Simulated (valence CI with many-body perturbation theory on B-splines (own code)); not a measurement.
# Pa X: magnetic and hyperfine properties of the levels

Calculated by configuration interaction combined with many-body perturbation theory (CI+MBPT): four valence electrons over a frozen Dirac-Fock core [Xe] 4f14 5d10, radial functions for each j: 7 s, 7 p, 7 d, 7 f, 4 g, 2 h, with the one-electron correlation potential Σ1 (screened to all orders), the two-electron term Σ2, the three-electron term Σ3, Breit, model QED; selected single and double excitations, second order for the rest, scaled by the run's own slope (own B-spline code, finite nucleus).

No measured levels were compared; by estimate levels hold to about 250 cm⁻¹ or 0.2 % of their energy and the worst to 1 %, as in measured heavy ions of charge 2 to 7; those with d or f electrons hold less well. Among the levels kept, up to 350 cm⁻¹ of a level comes from second order outside the variational space, and about a tenth of that is noise between levels of different J, which matters for small intervals. Excitations out of the core, of the other parity, are not computed and may begin above about 64.2 eV (a cautious bound); beyond it only levels of the ground parity were kept, without lifetimes.

A/g_I is the dipole constant over the nuclear g factor μ/I (μ in nuclear magnetons, uniformly magnetised nucleus), B/Q the quadrupole constant per barn. Both hold the static response of the core; the bare values leave it out. Large factors of s and p1/2 electrons are usually good to 5 to 10 %; those of open d and f shells near neutrality can be off by tens of per cent, and small factors of p3/2, d and f electrons come from cancelling terms and can be off by a factor of two or in sign, in half-filled shells by more. B is blank for J = 1/2, where it vanishes, and for nearly pure S terms. Energies count from the lowest level. Levels with J = 0 are left out.

Levels are named by their leading jj configuration (3d3/2^4 stands for four electrons in 3d with j = 3/2), which in mixed levels can hold well under half, so a name can repeat and another be missing. Letters in brackets count levels of one name in rising energy.

```tsv
Level	E (cm⁻¹)	g	A/g_I (MHz)	A/g_I bare	B/Q (MHz/b)	B/Q bare
(6s^2 6p1/2 6p3/2) J=1	86103	1.501	-12800	-12600	5770	5110
(6s^2 6p1/2 6p3/2) J=2	92991	1.190	21000	19300	8680	7680
(5f5/2 6s^2 6p1/2) J=3	160770	0.831	12300	11700	701	263
(5f5/2 6s^2 6p1/2) J=2	168830	0.912	-9310	-8510	-1280	-1400
(5f7/2 6s^2 6p1/2) J=3	171920	1.181	-8180	-7310	-133	-616
(5f7/2 6s^2 6p1/2) J=4	174530	1.095	9070	8710	-888	-1350
(6s^2 6p3/2^2) J=2	187580	1.248	3500	2940	3270	2920
(6s 6p1/2^2 6p3/2) J=2	243000	1.631	63700	58700	8470	7470
(5f5/2 6s^2 6p3/2) J=3	253710	0.963	1570	1450	-1140	-1200
(5f5/2 6s^2 6p3/2) J=4	259010	1.149	1550	1580	5170	4280
(5f5/2 6s^2 6p3/2) J=2	261270	0.952	636	735	-5910	-5290
(5f7/2 6s^2 6p3/2) J=5	264410	1.200	1600	1560	13100	11100
(5f7/2 6s^2 6p3/2) J=3	264970	1.189	393	648	-6490	-6020
(5f5/2 6s^2 6p3/2) J=1	265680	0.498	-2420	-1550	1550	1270
(6s 6p1/2^2 6p3/2) J=1	266740	0.999	-51700	-48500	8930	7990
(5f7/2 6s^2 6p3/2) J=4	271050	1.054	1650	1550	6590	5480
(5f7/2 6s^2 6p3/2) J=2	279280	1.029	-1360	-693	4470	3680
(5f5/2 6s 6p1/2^2) J=2	310440	0.677	-13200	-12100	1110	634
(5f5/2 6s 6p1/2^2) J=3	317650	1.115	28600	26800	-758	-1040
(6s 6p1/2 6p3/2^2) J=2 [a]	318940	1.419	30300	27900	3770	3270
(6s^2 6p1/2 6d3/2) J=2	322310	0.802	102	191	-397	-637
(5f7/2 6s 6p1/2^2) J=4	327060	1.296	28500	26800	-1920	-2300
(6s 6p1/2 6p3/2^2) J=3	330610	1.235	30500	28300	-2750	-2710
(5f5/2^2 6s^2) J=4	335060	0.814	499	583	1480	976
(6s^2 6p1/2 6d3/2) J=1	337840	0.902	-20300	-19300	-343	-460
(5f7/2 6s 6p1/2^2) J=3	339490	1.013	-9950	-8990	-2060	-2320
(5f5/2 5f7/2 6s^2) J=5	340610	1.033	446	672	1660	1010
(5f5/2^2 6s^2) J=2	341080	0.691	560	357	-518	-345
(5f5/2 5f7/2 6s^2) J=3	345160	1.083	437	678	-436	-328
(5f5/2 5f7/2 6s^2) J=4	345830	1.128	421	802	102	-3.47
(5f7/2^2 6s^2) J=6	345840	1.162	411	749	1970	1140
(6s^2 6p1/2 6d5/2) J=2	349290	1.213	-6370	-6030	3100	2460
(6s^2 6p1/2 6d5/2) J=3	352440	1.160	29300	27300	3960	3270
(5f7/2^2 6s^2) J=4	352890	1.106	468	658	76.1	58.0
(5f5/2 5f7/2 6s^2) J=2	356780	1.146	416	747	-805	-557
(5f5/2 5f7/2 6s^2) J=1	360270	1.500	402	723	549	334
```

(1) Take the isotope of mass number 231, with I = 3/2, μ = 1.99 μN and Q = -1.72 b. What is the hyperfine structure of (5f7/2 6s^2 6p1/2) J=4?

## Answers

(1) From the table A = 12000 MHz, B = 1530 MHz. Shifts from the centre of gravity in MHz: F = 5/2: -89200, F = 7/2: -48300, F = 9/2: 5330, F = 11/2: 72400.

The calculation behind this took 5.3 min (wall time) on one thread of Intel Xeon at 2.3 GHz. The host was shared with other jobs, which can slow a run.
